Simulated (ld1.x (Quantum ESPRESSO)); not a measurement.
# Transferability test, TM potential for Ra (Z = 88)

radium (Ra), norm-conserving Troullier–Martins (Kleinman–Bylander form), made with ld1.x (Quantum ESPRESSO) 7.5 (PBE, scalar-relativistic). Core [Rn], reference 6d0 7s1 7p1. Waves: 7p (bound): rc 4.20 bohr; 6d (bound, empty): rc 2.75 bohr; 7s (bound): rc 3.65 bohr. Local part: the s channel. Core correction: Bessel-smoothed model core inside 2.80 bohr.

Energies are relative to the spin-unpolarised reference configuration 6d0 7s1 7p1; without spin polarisation the order of configurations can differ from experiment.

| valence configuration | charge | ΔE all-electron (eV) | error AE − PS (meV) |
| --- | --- | --- | --- |
| 6d0 7s1 7p0 | +1 | 3.104 | -2.0 |
| 6d0 7s1.5 7p0 | +0.5 | -0.172 | -5.6 |
| 6d0.5 7s1.5 7p0 | 0 | -1.354 | -25 |
| 6d0 7s0 7p2 | 0 | 2.469 | -13 |
| 6d1 7s0 7p0 | +1 | 4.739 | -41 |

(1) What are ΔE and the potential's error for 6d1 7s1 7p0?

(2) What are ΔE and the potential's error for 6d0 7s2 7p0?

Levels in the configuration 6d0 7s1 7p0:

```csv
level,all-electron (eV),pseudo (eV)
7s,-7.707,-7.707
```

## Answers

(1) ΔE = -0.361 eV all-electron; the error (AE − PS) is -45 meV.

(2) ΔE = -2.341 eV all-electron; the error (AE − PS) is -12 meV.

Timing: the calculation behind this took 2 s of wall time on one thread (processor not recorded).
